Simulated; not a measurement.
Reactions of C₂H₁₀AlNSi (`C[CH]([SiH3])[AlH][NH2]`).

Computed with an electronic-structure code on PBE0-D4/def2-TZVP structures; ΔE is electronic, products minus reactants. CBS: MP2 limit from def2 TZ/QZ plus the TZ coupled-cluster correction, frozen cores. This one scheme is used for every species. DFT in def2-TZVPP. B3LYP here is the variant with VWN-RPA as its local correlation; programs differ in this. One conformer a species, not always the lowest.

| reaction | B3LYP-D4 (kJ/mol) |
| --- | --- |
| `C[CH]([SiH3])[AlH][NH2]` + `COBCl` → `C[O][AlH][NH2]` + `CC([SiH3])BCl` | -5 |
| `C[CH]([SiH3])[AlH][NH2]` + `[F][Al]([F])[SH]` → `C[S][Al]([F])[F]` + `[NH2][AlH][CH2][SiH3]` | -5 |
| `C[CH]([SiH3])[AlH][NH2]` + `C=N` → `C=[N][AlH][NH2]` + `CC[SiH3]` | -73 |
| `C[CH]([SiH3])[AlH][NH2]` + `O[SiH2][SiH2]O` → `CO[SiH2][SiH2]O` + `[NH2][AlH][CH2][SiH3]` | 28 |
| `C[CH]([SiH3])[AlH][NH2]` + SiH₄ → `[NH2][AlH][SiH3]` + `CC[SiH3]` | -5 |
| `C[CH]([SiH3])[AlH][NH2]` + ethylene → `C=[CH][AlH][NH2]` + `CC[SiH3]` | -4 |
| `C[CH]([SiH3])[AlH][NH2]` + `BF` → `CC([SiH3])BF` + `[NH2][AlH2]` | -19 |

Question: Give the CCSD(T)/CBS values in the same order. (An estimate is asked.)

Answer: the program gave: -6, -2, -64, 35, -4, -2, -18 kJ/mol.

Largest T1 diagnostic: 0.013, for `BF`.

Wall-clock times of runs on species here: PBE0-D4/def2-TZVP vibrational analysis (15 runs), 2.1 s to 4.4 min each. They ran on 2 to 4 threads of various AMD EPYC, Arm Neoverse and Intel Xeon processors (where recorded). Some shared hosts; development build.
